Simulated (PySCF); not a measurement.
Magnetic shielding above rings: a mixed set.

NICS is the negative of the GIAO shielding at a point without a nucleus: at the ring centre (0) and 1 Å above and below it (1); zz is the component along the ring normal. Level: GIAO PBE0/pcSseg-1 (PySCF, non-relativistic, gas phase) on the GFN2-xTB geometries, one conformer each. Atom numbers follow the mapped SMILES.

Task: Order these rings by mean NICS(1)zz, lowest (most negative) first (ppm).
A. ring P5–C7–C8–C9 in `[CH3:1][CH2:2][CH2:3][CH2:4][P:5]1(=[O:6])[CH2:7][CH2:8][CH2:9]1`
B. ring C7–C8–C9 in `[CH3:1][CH2:2][P:3](=[O:4])([CH2:5][CH3:6])[CH:7]1[CH2:8][CH2:9]1`
C. ring C2–N3–N4–N6–C7 in `[CH3:1][c:2]1[n:3][n:4]([CH3:5])[n:6][c:7]1[Cl:8]`
D. ring N3–N4–N5–C6–C7 in `[CH3:1][CH2:2][n:3]1[n:4][n:5][cH:6][c:7]1[Cl:8]`
E. ring C5–C6–O7–C8–O10–C11 in `[F:1][C:2]([F:3])([F:4])[C@H:5]1[CH2:6][O:7][C@@H:8]([F:9])[O:10][CH2:11]1`
F. ring C5–C6–C7–C8–C9 in `[CH3:1][CH2:2][P@H:3](=[O:4])[CH:5]1[CH2:6][CH2:7][CH2:8][CH2:9]1`
G. ring C5–C6–C7–C8–C9 in `[CH3:1][P:2]([CH3:3])(=[O:4])[CH:5]1[CH2:6][CH2:7][CH2:8][CH2:9]1`

Result: D (-30.5), C (-29.3), B (-24.5), F (-5.6), G (-4.1), E (2.5), A (4.2).

```csv
SMILES,ring,NICS(0),NICS(1),NICS(1)zz,HOMA,rms pucker (Å),ring atoms with four or more neighbours
CCn1nncc1Cl,5-membered ring with 3 N; formal bonds all aromatic,-12.3,-12.4,-30.5,0.95,0.00,0
Cc1nn(C)nc1Cl,5-membered ring with 3 N; formal bonds all aromatic,-12.4,-12.5,-29.3,0.98,0.00,0
CCP(=O)(CC)C1CC1,3-membered carbocycle; formal bonds all single,-45.7,-9.1,-24.5,–,0.00,3
CC[P@H](=O)C1CCCC1,5-membered carbocycle; formal bonds all single,-6.0,-4.1,-5.6,–,0.19,5
CP(C)(=O)C1CCCC1,5-membered carbocycle; formal bonds all single,-6.0,-4.1,-4.1,–,0.18,5
FC(F)(F)[C@H]1CO[C@@H](F)OC1,6-membered ring with 2 O; formal bonds all single,-2.8,-1.6,2.5,–,0.22,4
CCCCP1(=O)CCC1,4-membered ring with P; formal bonds all single,0.8,-0.7,4.2,–,0.09,4
```

NICS(0) gives another order. The isotropic NICS(1) gives another order. HOMA uses Krygowski's 1993 parameters; it is left out where a ring has a four-coordinate atom, a triple bond, no multiple bond or a kind of bond without parameters. NICS(1) and NICS(1)zz are means over the two faces.

Timing: 7 timed runs behind this (PBE0/pcSseg-1 NMR shielding; inputs of 14 to 24 atoms) took 22 s to 2.9 min of wall time each (median 63 s), on one thread of various Arm Neoverse and Intel Xeon processors (where recorded). Some hosts were shared with other jobs, which can slow a run.
